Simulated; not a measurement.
Reaction (redistribution): `N[Si](O)(Cl)Br` + `CCB(S)S` → `CC[Si](N)(O)Br` + `SB(S)Cl`

Calculated with an electronic-structure code (gas phase, PBE0-D4/def2-TZVP geometries, no zero-point term in ΔE). CCSD(T)/CBS is the MP2 limit (def2-TZVPP, def2-QZVPP) plus CCSD(T) − MP2 in def2-TZVPP, frozen cores. Functionals use def2-TZVPP. B3LYP here is the variant with VWN-RPA as its local correlation; programs differ in this. For Br outer-core shells are correlated without core-valence functions, which leaves a few kJ/mol of doubt a bond. Scalar relativity is left out up to krypton. Each species was taken in one conformer, which may not be the lowest.

(1) Is it downhill or uphill in electronic energy at CCSD(T)/CBS, and by how much? (Best estimate.)

(2) What do these levels give: B3LYP-D4, ωB97M-V, PBE, r2SCAN, B3LYP, MP2/def2-TZVPP, SCS-MP2/def2-TZVPP, CCSD(T)/def2-TZVPP, MP2/def2-QZVPP, SCS-MP2/def2-QZVPP, HF/CBS(def2), MP2/CBS(def2)? (Estimate.)

Largest T1 diagnostic among the species: 0.013.

Answers

(1) The calculation gave: Uphill: ΔE = +5.4 kcal/mol.

(2) Computed: B3LYP-D4 4.8, ωB97M-V 5.1, PBE 4.1, r2SCAN 5.1, B3LYP 4.7, MP2/def2-TZVPP 4.8, SCS-MP2/def2-TZVPP 4.8, CCSD(T)/def2-TZVPP 4.8, MP2/def2-QZVPP 5.2, SCS-MP2/def2-QZVPP 5.2, HF/CBS(def2) 6.6, MP2/CBS(def2) 5.4 kcal/mol.

In def2-TZVPP, CCSD(T) changes the Hartree–Fock value by −1.5 kcal/mol (the triples alone add −0.3 kcal/mol) and MP2 changes it by −1.5 kcal/mol. From PBE to PBE0 (25 % exact exchange), in def2-TZVPP and without D4, ΔE moves by +0.8 kcal/mol.

Wall-clock times of runs on species here (6 to 14 atoms): PBE0-D4/def2-TZVPP single point (4 runs), 1.8 to 5.5 s each on 2 to 4 threads, plus one NVIDIA H100 GPU for one of the runs; PBE0-D4/def2-TZVP vibrational analysis (3 runs), 47 s to 3.5 min each on 2 to 4 threads, plus one NVIDIA H100 GPU for one of the runs. They ran on AMD EPYC 7R13 or Arm Neoverse V1. The hosts and some GPUs were shared with other jobs. The program was a development build.
